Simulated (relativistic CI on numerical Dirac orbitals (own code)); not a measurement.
Cm XC: computed level list

Method of calculation: Dirac-Coulomb-Breit CI, KLI orbitals optimised for each configuration, model QED (radiative potential, 1s self-energy scaled to tabulated hydrogen-like ionisation energies), unscaled Slater integrals (own radial code, finite nucleus).

CI space (outside the closed core 1s2): 2s²2p³, 2s2p⁴, 2p⁵, 2s²2p²3s, 2s²2p²3p, 2p⁴3s, 2s²2p²3d, 2p⁴3p, 2p⁴3d, 2s2p³3s, 2s2p³3p, 2s2p³3d, 2s²2p²4s, 2s²2p²4p, 2s²2p²4d, 2s²2p²4f. Levels of other configurations are missing.

```
No.      Configuration  Term    J  E (10³ cm⁻¹)    %  Landé g  Lifetime (s)
 41          2p²(3P)3p   ⁴S°  3/2        170751   35    1.414      3.30e-14
 42          2p²(1D)3p   ²D°  5/2        170814   68    1.147      2.86e-14
 43          2p²(1D)3p   ²P°  1/2        171107   87    0.573      2.12e-14
 44          2p²(3P)4s    ⁴P  1/2        171365   44    1.977      1.07e-15
 45          2p²(3P)3d    ⁴F  5/2        171489   50    0.930      1.78e-15
 46          2p²(3P)3d    ⁴F  3/2        171499   43    0.911      5.78e-16
 47          2p²(3P)3d    ⁴D  1/2        171594   77    0.288      9.64e-16
 48          2p²(1D)3d    ²G  7/2        171618   58    0.965      4.88e-15
 49          2p²(3P)3d    ²D  5/2        171770   38    1.092      1.61e-16
 50          2p²(1D)3d    ²D  3/2        171819   48    1.070      1.60e-16
 51          2p²(1S)4p   ²P°  1/2        171917   47    0.645      2.67e-15
 52          2p²(1D)3d    ²P  1/2        171947   40    1.478      1.62e-16
 53          2p²(3P)3d    ⁴D  7/2        174033   39    1.300      3.51e-14
 54          2p²(1D)3d    ²G  9/2        174219   66    1.141      8.62e-13
 55          2p²(3P)3d    ²P  3/2        174246   40    1.335      3.51e-16
 56          2p²(3P)3d    ²F  5/2        174291   44    1.095      2.61e-16
 57  2s2p³(2P°)<3P°>3p    ⁴D  7/2        174332   39    1.348      2.11e-15
 58          2p²(1D)3d    ²D  5/2        174402   45    1.276      1.73e-16
 59  2s2p³(2P°)<3P°>3p    ²P  3/2        174436   27    1.399      7.50e-16
 60          2p²(1D)3d    ²F  7/2        174510   69    1.124      1.50e-16
 61          2p²(3P)3d    ²D  3/2        174630   56    0.958      2.15e-16
 62          2p²(3P)3d    ²P  1/2        174654   52    1.243      2.14e-16
 63  2s2p³(2P°)<3P°>3p    ⁴P  5/2        174662   33    1.352      6.72e-16
 64  2s2p³(2P°)<3P°>3p    ²P  1/2        174699   39    1.342      6.80e-16
 65  2s2p³(2P°)<3P°>3d   ⁴D°  5/2        175404   30    1.196      1.88e-15
 66  2s2p³(2P°)<1P°>3p    ²D  5/2        175435   34    1.243      1.22e-15
 67  2s2p³(2P°)<3P°>3d   ⁴D°  3/2        175479   30    1.290      9.49e-16
 68  2s2p³(2P°)<3P°>3d   ²F°  7/2        175486   28    1.165      4.36e-15
 69  2s2p³(2P°)<3P°>3d   ⁴P°  1/2        175560   47    2.093      1.97e-15
 70  2s2p³(2P°)<1P°>3p    ²P  3/2        175655   39    1.211      1.36e-15
 71  2s2p³(2D°)<3D°>3p    ⁴P  1/2        175724   36    1.707      3.68e-15
 72  2s2p³(2P°)<1P°>3d   ²D°  3/2        176469   39    0.892      1.12e-15
 73  2s2p³(2P°)<1P°>3d   ²F°  5/2        176484   38    0.905      2.34e-15
 74  2s2p³(4S°)<3S°>3d   ⁴D°  1/2        176629   44    0.595      9.55e-16
 75          2p²(1S)4p   ²P°  3/2        176759   36    1.308      6.26e-15
 76          2p²(1S)4d    ²D  3/2        177126   44    0.784      1.59e-15
 77  2s2p³(2P°)<3P°>3d   ⁴F°  9/2        177955   52    1.294      8.56e-13
 78  2s2p³(4S°)<5S°>3d   ⁴D°  5/2        178234   29    1.293      2.54e-16
 79  2s2p³(2P°)<3P°>3d   ⁴D°  7/2        178278   41    1.272      1.66e-16
 80          2p²(1S)4d    ²D  5/2        178302   38    1.186      4.85e-16
 81  2s2p³(2P°)<3P°>3d   ²D°  3/2        178389   32    1.168      2.56e-16
 82          2p²(1S)4f   ²F°  5/2        178486   42    0.848      9.38e-16
 83  2s2p³(2P°)<3P°>3d   ²P°  1/2        178598   51    0.797      2.07e-16
 84          2p²(1S)4f   ²F°  7/2        178866   26    1.136      1.50e-15
 85  2s2p³(2P°)<1P°>3d   ²F°  7/2        179277   25    1.150      5.74e-16
 86  2s2p³(2P°)<1P°>3d   ²D°  5/2        179327   41    1.132      1.54e-16
 87  2s2p³(2P°)<1P°>3d   ²P°  3/2        179364   34    1.246      2.22e-16
 88          2p²(3P)3s    ⁴P  5/2        197732   65    1.407      2.67e-15
 89          2p²(3P)3s    ²P  3/2        197865   55    1.129      8.54e-16
 90          2p²(1S)3s    ²S  1/2        198539   67    1.962      1.44e-15
 91          2p²(3P)3p   ⁴P°  3/2        199267   28    1.398      4.57e-14
 92          2p²(3P)3p   ²D°  5/2        199267   37    1.142      4.72e-14
 93          2p²(1S)3p   ²P°  1/2        200020   74    0.630      4.86e-14
 94  2s2p³(4S°)<5S°>3s   ⁶S°  5/2        200782   51    1.617      3.29e-15
 95  2s2p³(2D°)<3D°>3s   ⁴D°  7/2        201144  100    1.361      2.60e-15
 96  2s2p³(4S°)<5S°>3s   ⁴S°  3/2        201159   49    1.448      8.70e-16
 97  2s2p³(2D°)<3D°>3s   ²D°  5/2        201507   76    1.172      9.21e-16
 98  2s2p³(4S°)<5S°>3p    ⁶P  3/2        202122   41    1.704      1.39e-15
 99  2s2p³(2P°)<3P°>3s   ⁴P°  1/2        202129   85    2.333      1.39e-15
100  2s2p³(2D°)<3D°>3p    ⁴F  5/2        202223   29    1.306      7.97e-16
101  2s2p³(2P°)<3P°>3s   ⁴P°  3/2        202414   53    1.468      1.20e-15
102  2s2p³(4S°)<3S°>3s   ²S°  1/2        202414   55    1.060      6.88e-16
103  2s2p³(2D°)<1D°>3s   ²D°  3/2        202436   82    0.925      7.34e-16
104  2s2p³(2D°)<3D°>3p    ²F  7/2        202477   44    1.171      5.85e-16
105  2s2p³(4S°)<3S°>3s   ⁴S°  3/2        202511   46    1.410      1.92e-15
106  2s2p³(2D°)<1D°>3s   ²D°  5/2        202542   86    1.184      1.69e-15
107  2s2p³(2P°)<3P°>3s   ²P°  1/2        202831   96    0.627      1.48e-15
108  2s2p³(2D°)<3D°>3p    ⁴P  5/2        203065   50    1.386      8.40e-16
109  2s2p³(2P°)<3P°>3p    ⁴D  1/2        203423   72    0.232      1.22e-15
110  2s2p³(4S°)<3S°>3p    ⁴P  1/2        203619   52    1.508      5.03e-16
```

Energies count from the lowest computed level; ° marks odd parity; lifetimes are radiative, by E1, M1, E2, M2 decay to levels of this space only. Percentages are summed over parent terms; the parents shown are those of the largest component, closed shells are left out there, and <> holds an intermediate term.

The mean weight of the leading LS term, summed over parents, in these 70 levels is 49 %, and that of the leading jj configuration (from the same eigenvectors) 97 %, so jj coupling describes them better and the LS labels are nominal.

At this charge energies of transitions that change n are usually good to better than 1 %, and those within a shell (Δn = 0) to a few per cent.

LS names give the leading component of a level, which can be under half, so a name can repeat, a term be missing and a line seem to break the LS rules.

Run time: the run behind this took 1.1 s on one thread (processor not recorded).
